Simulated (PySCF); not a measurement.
Job file and geometry (Å, from PBE0-D3(BJ)/def2-SVP) of a spin–spin coupling run on `[H]B([H])([H])<-[Se](C)C`, C₂H₉BSe, PySCF 2.14.0, density-fitted response routines, B3LYP/pcJ-1 Se:pcSseg-1 indirect spin-spin coupling, non-relativistic, gas phase; density fitting, a coarse starting grid and PySCF grid level 2 are the driver's defaults:

```
$ OMP_NUM_THREADS=1 python probes_run.py task.json out

{"job": {"kind": "j", "xc": "B3LYP", "basis": "pcJ-1"}, "charge": 0, "multiplicity": 1}
B      0.562647     0.793722    -1.548290
Se     0.462587     0.654348     0.514117
C      0.938743    -1.199848     0.785090
C     -1.441478     0.470316     0.789401
H      0.369928    -1.816807     0.077100
H      0.741775    -1.492589     1.824578
H      2.011208    -1.286519     0.567868
H     -1.831555    -0.272163     0.080731
H     -1.647401     0.181335     1.828225
H     -1.889995     1.449640     0.577728
H      1.763731     0.723876    -1.757642
H      0.085554     1.896693    -1.765012
H     -0.095102    -0.154125    -1.951705
```

Question: What does the program print?

Answer: 
```
coarse grid: 45120 points
cycle   1  E = -2507.7395109300  dE = -9.829e-01  |g| = 8.735e-01  |ddm| = 2.810e+00
cycle   2  E = -2507.7141708420  dE =  2.534e-02  |g| = 8.008e-01  |ddm| = 1.131e+00
cycle   3  E = -2507.8153089844  dE = -1.011e-01  |g| = 1.352e-01  |ddm| = 7.588e-01
cycle   4  E = -2507.8188679074  dE = -3.559e-03  |g| = 3.382e-02  |ddm| = 1.666e-01
cycle   5  E = -2507.8192108643  dE = -3.430e-04  |g| = 8.455e-03  |ddm| = 4.290e-02
cycle   6  E = -2507.8192313030  dE = -2.044e-05  |g| = 1.689e-03  |ddm| = 9.358e-03
cycle   7  E = -2507.8192321431  dE = -8.402e-07  |g| = 3.941e-04  |ddm| = 2.179e-03
final grid: 95048 points
cycle   8  E = -2507.8191867174  dE = -7.065e-08  |g| = 4.521e-04  |ddm| = 1.551e-03
cycle   9  E = -2507.8191866933  dE =  2.417e-08  |g| = 5.476e-04  |ddm| = 7.648e-04
cycle  10  E = -2507.8191867655  dE = -7.222e-08  |g| = 5.910e-05  |ddm| = 4.131e-04
cycle  11  E = -2507.8191867663  dE = -8.322e-10  |g| = 8.655e-06  |ddm| = 6.414e-05
converged SCF energy = -2507.8191867663

Indirect spin-spin couplings (Hz)
  i      j    bonds     total        FC       PSO       DSO        SD
  0 B    2 C    2     -0.680    -0.525    -0.095    -0.056    -0.004
  0 B    3 C    2     -0.709    -0.556    -0.094    -0.057    -0.003
  0 B    4 H    3      1.478     1.449    -0.095     0.148    -0.023
  0 B    5 H    3      2.107     2.499     0.375    -0.757    -0.009
  0 B    6 H    3      0.151     0.213     0.021    -0.069    -0.014
  0 B    7 H    3      1.479     1.452    -0.095     0.145    -0.023
  0 B    8 H    3      2.082     2.475     0.374    -0.758    -0.009
  0 B    9 H    3      0.137     0.201     0.024    -0.075    -0.013
  0 B   10 H    1    121.898   121.133    -0.424     0.994     0.196
  0 B   11 H    1    122.381   121.619    -0.426     0.992     0.196
  0 B   12 H    1    125.562   124.823    -0.475     1.020     0.194
  2 C    3 C    2     -0.554    -0.461    -0.064    -0.029         -
  2 C    4 H    1    154.363   152.686     0.674     1.004         -
  2 C    5 H    1    149.532   147.716     0.843     0.973         -
  2 C    6 H    1    148.740   146.962     0.798     0.980         -
  2 C    7 H    3      3.114     3.046    -0.032     0.099         -
  2 C    8 H    3      0.971     0.928     0.027     0.016         -
  2 C    9 H    3      8.195     8.515     0.332    -0.652         -
  2 C   10 H    3      1.513     1.525     0.006    -0.018         -
  2 C   11 H    3     14.243    14.576     0.216    -0.550         -
  2 C   12 H    3      7.008     6.962    -0.064     0.110         -
  3 C    4 H    3      3.133     3.065    -0.032     0.100         -
  3 C    5 H    3      0.961     0.918     0.028     0.015         -
  3 C    6 H    3      8.187     8.508     0.332    -0.652         -
  3 C    7 H    1    154.180   152.497     0.679     1.004         -
  3 C    8 H    1    149.389   147.568     0.847     0.974         -
  3 C    9 H    1    148.640   146.858     0.803     0.980         -
  3 C   10 H    3     14.358    14.695     0.216    -0.553         -
  3 C   11 H    3      1.513     1.526     0.007    -0.020         -
  3 C   12 H    3      6.893     6.849    -0.061     0.104         -
  4 H    5 H    2     -8.785    -9.738     2.934    -1.981         -
  4 H    6 H    2    -13.288   -14.270     2.760    -1.778         -
  4 H    7 H    4      0.621     0.034    -1.316     1.904         -
  4 H    8 H    4     -0.157    -0.192     0.251    -0.216         -
  4 H    9 H    4     -0.887    -0.419     1.125    -1.593         -
  4 H   10 H    4     -0.169    -0.207     0.068    -0.030         -
  4 H   11 H    4     -1.186    -0.746     0.716    -1.155         -
  4 H   12 H    4      0.208    -0.401    -1.322     1.931         -
  5 H    6 H    2    -12.683   -13.650     2.877    -1.910         -
  5 H    7 H    4     -0.157    -0.191     0.256    -0.223         -
  5 H    8 H    4      0.333    -0.068    -0.856     1.258         -
  5 H    9 H    4     -0.978    -0.417     1.209    -1.770         -
  5 H   10 H    4     -0.747    -0.193     1.087    -1.641         -
  5 H   11 H    4      3.097     4.109     1.219    -2.231         -
  5 H   12 H    4     -0.492    -0.133     0.973    -1.332         -
  6 H    7 H    4     -0.889    -0.420     1.124    -1.593         -
  6 H    8 H    4     -0.974    -0.412     1.210    -1.771         -
  6 H    9 H    4      1.950     3.079     1.536    -2.665         -
  6 H   10 H    4      0.203    -0.109    -0.668     0.980         -
  6 H   11 H    4     -1.258    -0.614     0.868    -1.512         -
  6 H   12 H    4     -0.336    -0.341     0.209    -0.204         -
  7 H    8 H    2     -8.900    -9.853     2.926    -1.973         -
  7 H    9 H    2    -13.306   -14.286     2.758    -1.777         -
  7 H   10 H    4     -1.199    -0.755     0.719    -1.164         -
  7 H   11 H    4     -0.170    -0.208     0.063    -0.025         -
  7 H   12 H    4      0.215    -0.387    -1.306     1.907         -
  8 H    9 H    2    -12.734   -13.700     2.872    -1.906         -
  8 H   10 H    4      3.061     4.079     1.218    -2.236         -
  8 H   11 H    4     -0.765    -0.209     1.087    -1.643         -
  8 H   12 H    4     -0.522    -0.157     0.968    -1.333         -
  9 H   10 H    4     -1.290    -0.638     0.869    -1.521         -
  9 H   11 H    4      0.180    -0.124    -0.654     0.958         -
  9 H   12 H    4     -0.344    -0.338     0.225    -0.231         -
 10 H   11 H    2    -12.424   -13.104     1.414    -0.734         -
 10 H   12 H    2     -7.830    -8.501     1.411    -0.740         -
 11 H   12 H    2     -7.690    -8.358     1.421    -0.752         -
```

Size and cost of the density-fitted run: 212 basis functions, 61 s wall time on 1 thread of an AMD EPYC, shared host; peak memory 0.91 GiB.
